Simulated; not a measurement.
Geometry optimisation, DFT PBEsol, scalar-relativistic, plane waves, PAW.

The input (input.yaml):

```yaml
crystal:
  lattice:
    - [0.0, 5.43, 5.43]
    - [5.43, 0.0, 5.43]
    - [5.43, 5.43, 0.0]
  atoms:
    - { symbol: Si, position: [0.0, 0.0, 0.0] }
    - { symbol: Si, position: [0.125, 0.125, 0.125] }
    - { symbol: Si, position: [0.0, 0.0, 0.5] }
    - { symbol: Si, position: [0.125, 0.125, 0.625] }
    - { symbol: Si, position: [0.0, 0.5, 0.0] }
    - { symbol: Si, position: [0.125, 0.625, 0.125] }
    - { symbol: Si, position: [0.0, 0.5, 0.5] }
    - { symbol: Si, position: [0.125, 0.625, 0.625] }
    - { symbol: Si, position: [0.5, 0.0, 0.0] }
    - { symbol: Si, position: [0.625, 0.125, 0.125] }
    - { symbol: Si, position: [0.5, 0.0, 0.5] }
    - { symbol: Si, position: [0.625, 0.125, 0.625] }
    - { symbol: Si, position: [0.5, 0.5, 0.0] }
    - { symbol: Si, position: [0.625, 0.625, 0.125] }
    - { symbol: Si, position: [0.5, 0.5, 0.5] }
    - { symbol: Si, position: [0.625, 0.625, 0.625] }
    - { symbol: Si, position: [0.81152051, 0.81125087, 0.31176626] }
basis:
  ecutwfc: 420.0
kpoints:
  mp_grid: { grid: [2, 2, 2] }
hamiltonian:
  xc: pbesol
  pseudopotentials: { kind: paw, paw: { folder: soft_1 } }
scf:
  occupations: { method: gaussian, width: 0.05 }
  lower_state_search: "off"
relax:
  f_tol: 0.03
  max_steps: 60
  adjacent_minimum: "off"
```

Launched with:

```bash
$ dft run input.yaml --threads 1 --pin off --max-ram 3072MiB --backend cpu --events-out ev --progress --plain --runs-dir out
```

Where does it end, and by what steps?

The run converged. Limits of this set-up: coarse k mesh, PAW files made for another functional. After 12 steps the energy has fallen by 1.011 eV; Si14 moved furthest, 0.49 Å. Joined: Si14–Si17 (3.51 → 2.58 Å).

```csv
step,energy less start (eV),largest force component (eV/Å),accepted
0,0.0000,2.125,yes
1,-0.6990,0.929,yes
2,-0.9495,0.126,yes
3,-0.9615,0.129,yes
4,-0.9716,0.041,yes
5,-0.9741,0.040,yes
6,-0.9771,0.046,yes
7,-0.9773,0.195,yes
8,-0.9812,0.320,yes
9,-0.8901,0.343,no
10,-1.0050,0.108,yes
11,-1.0103,0.031,yes
12,-1.0109,0.015,yes
```

```xyz
17
Lattice="0.0000 5.4300 5.4300 5.4300 0.0000 5.4300 5.4300 5.4300 0.0000" Properties=species:S:1:pos:R:3
Si -0.049 -0.048 0.007
Si 1.316 1.314 1.325
Si 2.622 2.622 -0.092
Si 3.970 3.971 1.255
Si 2.644 0.062 2.778
Si 3.876 1.481 4.193
Si 5.382 2.726 2.666
Si 6.745 4.041 4.033
Si 0.063 2.641 2.778
Si 1.480 3.877 4.193
Si 2.724 5.383 2.665
Si 4.041 6.744 4.033
Si 2.976 2.978 5.689
Si 4.358 4.355 7.075
Si 5.492 5.491 5.362
Si 6.910 6.912 6.589
Si 5.848 5.850 8.561
```

Run time: 53 s on 1 thread of Arm Neoverse V2, on a shared host, peak memory 0.5 GiB.
